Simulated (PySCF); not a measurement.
C5H5In, charge -1, doublet, at the geometry of the source list (a state made from the parent by changing its charge; the spin is typed, not shown lowest) (core potentials on In) (a gas-phase anion, which may not be bound at this level); DF-R2SCAN/def2-SV(P) run with PySCF.

Here is a job for PySCF.
```python
from pyscf import gto, scf, dft

mol = gto.M(
    atom='''
In    1.501800    0.151700   -1.546400
C     0.369900   -1.040900    0.483500
C    -0.638200   -0.901100   -0.483900
C    -0.919200    0.469000   -0.623200
C    -0.083900    1.174800    0.257200
C     0.713800    0.241200    0.941200
H     0.727000   -1.974500    0.893000
H    -1.190700   -1.707400   -0.944100
H    -1.723600    0.891100   -1.207500
H    -0.135200    2.233100    0.466700
H     1.378200    0.463100    1.763700
''',
    basis='def2-sv(p)',
    ecp={'In': 'def2-sv(p)'},
    charge=-1,
    spin=1,
    verbose=4,
)

mf = dft.ROKS(mol)
mf.xc = 'r2scan'
mf = mf.density_fit(auxbasis='def2-universal-jkfit')
mf.kernel()
```

Q: Write the output that PySCF gives for this input, abridged.

A: 
```
PySCF version 2.14.0

[INPUT] verbose = 4
[INPUT] num. atoms = 11
[INPUT] num. electrons = 57
[INPUT] charge = -1
[INPUT] spin (= nelec alpha-beta = 2S) = 1
[INPUT] symmetry False subgroup None
[INPUT] Mole.unit = angstrom
[INPUT] Symbol           X                Y                Z      unit          X                Y                Z       unit  Magmom
[...]
nuclear repulsion = 294.312631062572
number of shells = 50
number of NR pGTOs = 201
number of NR cGTOs = 106
basis = def2-sv(p)
ecp = {'In': 'def2-sv(p)'}

******** <class 'pyscf.df.df_jk.DFROKS'> ********
method = DFROKS
initial guess = minao
damping factor = 0
level_shift factor = 0
DIIS = <class 'pyscf.scf.diis.CDIIS'>
diis_start_cycle = 1
diis_space = 8
diis_damp = 0
SCF conv_tol = 1e-09
SCF conv_tol_grad = None
SCF max_cycles = 50
direct_scf = False
num. doubly occ = 28  num. singly occ = 1
XC library pyscf.dft.libxc version 7.1.2
    S. Lehtola, C. Steigemann, M. J. T. Oliveira, and M. A. L. Marques,  SoftwareX 7, 1–5 (2018)
XC functionals = r2scan
    J. W. Furness, A. D. Kaplan, J. Ning, J. P. Perdew, and J. Sun,  J. Phys. Chem. Lett. 11, 8208–8215 (2020)
    J. W. Furness, A. D. Kaplan, J. Ning, J. P. Perdew, and J. Sun,  J. Phys. Chem. Lett. 11, 9248–9248 (2020)
    J. W. Furness, A. D. Kaplan, J. Ning, J. P. Perdew, and J. Sun,  J. Phys. Chem. Lett. 11, 8208–8215 (2020)
    J. W. Furness, A. D. Kaplan, J. Ning, J. P. Perdew, and J. Sun,  J. Phys. Chem. Lett. 11, 9248–9248 (2020)
radial grids:
    Treutler-Ahlrichs [JCP 102, 346 (1995); DOI:10.1063/1.469408] (M4) radial grids

becke partition: Becke, JCP 88, 2547 (1988); DOI:10.1063/1.454033
pruning grids: <function nwchem_prune>
grids dens level: 3
symmetrized grids: False
atomic radii adjust function: <function treutler_atomic_radii_adjust>
small_rho_cutoff = 0
Set gradient conv threshold to 3.16228e-05
tot grids = 141504
init E= -363.189142544856

WARN: HOMO -0.505932187038851 >= LUMO -0.505680614758442

cycle= 1 E= -381.666029504927  delta_E= -18.5  |g|= 2.37  |ddm|= 9.47
[...]
cycle= 2 E= -332.334771785755  delta_E= 49.3  |g|= 6.77  |ddm|= 43.1

WARN: HOMO 0.216859455154347 >= LUMO 0.0751975212501707

cycle= 3 E= -380.819723228617  delta_E= -48.5  |g|= 2.42  |ddm|= 43.6

WARN: HOMO 0.160031992307095 >= LUMO 0.0447639306123524

cycle= 4 E= -383.077593917378  delta_E= -2.26  |g|= 1.03  |ddm|= 5.71

WARN: HOMO 0.113090199924139 >= LUMO 0.102306295871587

cycle= 5 E= -382.867124950349  delta_E= 0.21  |g|= 1.15  |ddm|= 3.83

WARN: HOMO 0.233948436393263 >= LUMO 0.112193856893623

cycle= 6 E= -383.26773507492  delta_E= -0.401  |g|= 0.514  |ddm|= 3.38

WARN: HOMO 0.218449594528701 >= LUMO 0.122687329367374

cycle= 7 E= -383.290469766131  delta_E= -0.0227  |g|= 0.474  |ddm|=  4.1

WARN: HOMO 0.129798810346964 >= LUMO 0.129456430652896

cycle= 8 E= -383.393201346747  delta_E= -0.103  |g|= 0.322  |ddm|= 2.79

WARN: HOMO 0.22142627035038 >= LUMO 0.129106072689381

cycle= 9 E= -383.355320930921  delta_E= 0.0379  |g|= 0.16  |ddm|= 2.89

WARN: HOMO 0.136494452554796 >= LUMO 0.134858774405903

cycle= 10 E= -383.418440166688  delta_E= -0.0631  |g|= 0.257  |ddm|=  2.9

WARN: HOMO 0.137759733203621 >= LUMO 0.136577340917006

cycle= 11 E= -383.430563554369  delta_E= -0.0121  |g|= 0.204  |ddm|= 0.138

WARN: HOMO 0.137805310277631 >= LUMO 0.136152125387901

cycle= 12 E= -383.435574512121  delta_E= -0.00501  |g|= 0.175  |ddm|= 0.271

WARN: HOMO 0.138923827362927 >= LUMO 0.13679021111967

cycle= 13 E= -383.439435817964  delta_E= -0.00386  |g|= 0.153  |ddm|= 0.216

WARN: HOMO 0.138163358465472 >= LUMO 0.136038599764745

cycle= 14 E= -383.440522993382  delta_E= -0.00109  |g|= 0.144  |ddm|= 0.53

WARN: HOMO 0.13824331312353 >= LUMO 0.136163510095539

cycle= 15 E= -383.440291575454  delta_E= 0.000231  |g|= 0.145  |ddm|= 0.209

WARN: HOMO 0.138361282475105 >= LUMO 0.135946055927227

cycle= 16 E= -383.442037991821  delta_E= -0.00175  |g|= 0.133  |ddm|= 0.123

WARN: HOMO 0.138807479031962 >= LUMO 0.136154310080368

[...]

WARN: HOMO 0.139611951007486 >= LUMO 0.136241131658561

cycle= 22 E= -383.450343597535  delta_E= -2.21e-06  |g|= 0.00289  |ddm|= 0.0417

WARN: HOMO 0.139579541015177 >= LUMO 0.136165191376409

cycle= 23 E= -383.450341537049  delta_E= 2.06e-06  |g|= 0.00196  |ddm|= 0.155

WARN: HOMO 0.139549740912555 >= LUMO 0.136148038091674

cycle= 24 E= -383.450340321468  delta_E= 1.22e-06  |g|= 0.00169  |ddm|= 0.0762

WARN: HOMO 0.139551266790529 >= LUMO 0.136156160168388

cycle= 25 E= -383.450338364777  delta_E= 1.96e-06  |g|= 0.00137  |ddm|= 0.0529

WARN: HOMO 0.139554463192395 >= LUMO 0.13614851626964

cycle= 26 E= -383.450334255989  delta_E= 4.11e-06  |g|= 0.00124  |ddm|= 0.0777

WARN: HOMO 0.139561295539441 >= LUMO 0.136172031582523

cycle= 27 E= -383.450336403718  delta_E= -2.15e-06  |g|= 0.00125  |ddm|= 0.0471

WARN: HOMO 0.139583008330299 >= LUMO 0.136087247818764

cycle= 28 E= -383.45033016184  delta_E= 6.24e-06  |g|= 0.00183  |ddm|= 0.182

WARN: HOMO 0.139604958270659 >= LUMO 0.136078823493106

cycle= 29 E= -383.450329505928  delta_E= 6.56e-07  |g|= 0.00221  |ddm|= 0.0398

WARN: HOMO 0.139615768596261 >= LUMO 0.136082656188513

cycle= 30 E= -383.450329695119  delta_E= -1.89e-07  |g|= 0.0023  |ddm|= 0.0397

WARN: HOMO 0.139615131529858 >= LUMO 0.136089112829977

cycle= 31 E= -383.450329983661  delta_E= -2.89e-07  |g|= 0.00216  |ddm|= 0.00631

WARN: HOMO 0.139603061495409 >= LUMO 0.136043002369172

cycle= 32 E= -383.450339248277  delta_E= -9.26e-06  |g|= 0.00252  |ddm|= 0.235

WARN: HOMO 0.139785456120113 >= LUMO 0.135895880765915

cycle= 33 E= -383.450312364183  delta_E= 2.69e-05  |g|= 0.00452  |ddm|= 0.486

WARN: HOMO 0.139776404731494 >= LUMO 0.1359106219632

cycle= 34 E= -383.450313756189  delta_E= -1.39e-06  |g|= 0.00429  |ddm|= 0.00199

WARN: HOMO 0.139995459019683 >= LUMO 0.135647561357978

cycle= 35 E= -383.450267045269  delta_E= 4.67e-05  |g|= 0.00868  |ddm|= 0.193

WARN: HOMO 0.139605605811266 >= LUMO 0.136214487014082

cycle= 36 E= -383.450332296795  delta_E= -6.53e-05  |g|= 0.000967  |ddm|= 0.345

WARN: HOMO 0.139730249954722 >= LUMO 0.135919978242602

cycle= 37 E= -383.450314850316  delta_E= 1.74e-05  |g|= 0.00396  |ddm|= 0.208

WARN: HOMO 0.139634389734699 >= LUMO 0.136088794326387

cycle= 38 E= -383.450328971314  delta_E= -1.41e-05  |g|= 0.00127  |ddm|= 0.106

WARN: HOMO 0.139615569972423 >= LUMO 0.136138047738172

cycle= 39 E= -383.45033027697  delta_E= -1.31e-06  |g|= 0.000671  |ddm|= 0.013

WARN: HOMO 0.13958384889958 >= LUMO 0.136179408371744

cycle= 40 E= -383.450330675112  delta_E= -3.98e-07  |g|= 0.000481  |ddm|= 0.00817

WARN: HOMO 0.13958696451036 >= LUMO 0.136182545560887

cycle= 41 E= -383.450329927957  delta_E= 7.47e-07  |g|= 0.000548  |ddm|= 0.0188

WARN: HOMO 0.139591203338609 >= LUMO 0.136177984672203

cycle= 42 E= -383.450331261889  delta_E= -1.33e-06  |g|= 0.000442  |ddm|= 0.036

WARN: HOMO 0.139612107897633 >= LUMO 0.136124746355214

cycle= 43 E= -383.450332958321  delta_E= -1.7e-06  |g|= 0.000761  |ddm|= 0.131

WARN: HOMO 0.139613834737623 >= LUMO 0.136129724112555

cycle= 44 E= -383.450333464034  delta_E= -5.06e-07  |g|= 0.000696  |ddm|= 0.0292

WARN: HOMO 0.139612080022619 >= LUMO 0.136130184153124

cycle= 45 E= -383.450333720038  delta_E= -2.56e-07  |g|= 0.000678  |ddm|= 0.0101

WARN: HOMO 0.13961228009414 >= LUMO 0.136141521005957

cycle= 46 E= -383.450334495378  delta_E= -7.75e-07  |g|= 0.000575  |ddm|= 0.0226

WARN: HOMO 0.139619516653274 >= LUMO 0.136130582835253

cycle= 47 E= -383.45033586346  delta_E= -1.37e-06  |g|= 0.000766  |ddm|= 0.0373

WARN: HOMO 0.139608071150424 >= LUMO 0.136155575525076

cycle= 48 E= -383.450333527205  delta_E= 2.34e-06  |g|= 0.000443  |ddm|= 0.0773

WARN: HOMO 0.13960071686202 >= LUMO 0.136156574247487

cycle= 49 E= -383.450332269754  delta_E= 1.26e-06  |g|= 0.000384  |ddm|= 0.112

WARN: HOMO 0.13960008583772 >= LUMO 0.136157142788881

cycle= 50 E= -383.450331333459  delta_E= 9.36e-07  |g|= 0.00035  |ddm|= 0.0409
SCF not converged.
SCF energy = -383.450331333459
```

The run did not converge; its last values are not results.
